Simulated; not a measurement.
Program: an electronic-structure code.

C$_{3}$H$_{9}$BSi, SMILES `BC(=C)C[SiH3]` at its PBE0-D4/def2-TZVP geometry, where that method's forces vanish. Charge 0, multiplicity 1.

| atom | x (Å) | y (Å) | z (Å) |
| --- | --- | --- | --- |
| B1 | 1.0523 | 1.4014 | 0.7937 |
| C2 | 0.6142 | -0.0559 | 0.5478 |
| C3 | 0.5273 | -0.8614 | 1.6203 |
| C4 | 0.2884 | -0.5488 | -0.8314 |
| Si5 | -1.4597 | -0.0355 | -1.3126 |
| H6 | 1.2646 | 1.7668 | 1.9131 |
| H7 | 1.2003 | 2.1692 | -0.1142 |
| H8 | 0.2517 | -1.9119 | 1.5444 |
| H9 | 0.7373 | -0.4827 | 2.6142 |
| H10 | 0.9735 | -0.1210 | -1.5695 |
| H11 | 0.3583 | -1.6388 | -0.9058 |
| H12 | -2.4399 | -0.7261 | -0.4325 |
| H13 | -1.7475 | -0.3883 | -2.7297 |
| H14 | -1.6208 | 1.4330 | -1.1377 |

For each bond, give half the difference of the two atoms' forces along it (eV/Å; positive pushes the atoms apart) under PBE-D4, r2SCAN-D4, B3LYP-D4, ωB97M-V in def2-TZVPP. (Estimate.)

The calculation gave: 
```csv
bond,length (Å),PBE-D4,r2SCAN-D4,B3LYP-D4,ωB97M-V
B1–C2,1.541,-0.16,-0.05,0.00,0.10
B1–H6,1.197,0.08,-0.03,-0.10,-0.14
B1–H7,1.198,0.05,-0.05,-0.11,-0.11
C2–C3,1.344,0.45,0.22,0.09,-0.14
C2–C4,1.500,-0.09,0.06,0.16,0.25
C3–H8,1.089,0.00,-0.08,-0.09,-0.02
C3–H9,1.084,0.01,-0.07,-0.09,-0.04
C4–Si5,1.884,0.04,0.03,0.11,0.00
C4–H10,1.094,0.11,-0.03,-0.08,-0.08
C4–H11,1.095,0.11,-0.03,-0.07,-0.08
Si5–H12,1.487,0.07,-0.02,-0.08,-0.10
Si5–H13,1.488,0.06,-0.03,-0.09,-0.12
Si5–H14,1.488,0.06,-0.03,-0.08,-0.09
```

B3LYP here is the variant with VWN-RPA as its local correlation; programs differ in this.

Wall-clock times of runs on this molecule (14 atoms): PBE0-D4/def2-TZVPP single point, 2.1 s; PBE-D4/def2-TZVPP single point, 2.2 s; B3LYP-D4/def2-TZVPP single point, 3.3 s; B97M-V/def2-TZVPP single point, 4.7 s; PBE0-D4/def2-TZVP relaxation, 25 s; PBE0-D4/def2-TZVP vibrational analysis, 3.2 min. They ran on 4 threads of Intel Xeon 6975P-C. The hosts were shared, so the times are rough. The program was a development build.
